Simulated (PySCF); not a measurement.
**Ionisation energy of Th⁷²⁺ by level of theory**

Th⁷²⁺ [Ar] (1S) → Th⁷³⁺ [Ne] 3s2 3p5 (2P), as a difference of total energies. All numbers are calculated (PySCF 2.14, the spin-free X2C one-electron Hamiltonian (Gaussian nucleus), in an uncontracted even-tempered set (17 s from 24 bohr⁻², ratio 2.5; 13 p from 31 bohr⁻², ratio 2.5; 4 d from 120 bohr⁻², ratio 2.7; 4 f from 190 bohr⁻², ratio 2.7)). Correlated levels: outer shells: 1s2 frozen; virtual orbitals above 40 to 60 times the deepest correlated orbital energy dropped. The calculations carry no spin-orbit coupling.

| method | ionisation energy (eV) |
| --- | --- |
| UHF | 9493.0 |
| LDA | 9492.4 |
| PBE | 9493.9 |
| PBE0 | 9494.2 |
| r2SCAN | 9495.9 |
| TPSSh | 9494.4 |
| TPSS | 9494.3 |
| MP2 (outer shells) | 9494.4 |
| SCS-MP2 (outer shells) | 9494.2 |

A first-order spin-orbit estimate (lowest level to lowest level, LS coupling) adds -270.3 eV.

Breit and QED terms and the two-electron picture change are absent.

For comparison: 9220 ± 70 eV (theoretical estimate listed by NIST; NIST Atomic Spectra Database, ionization energies).
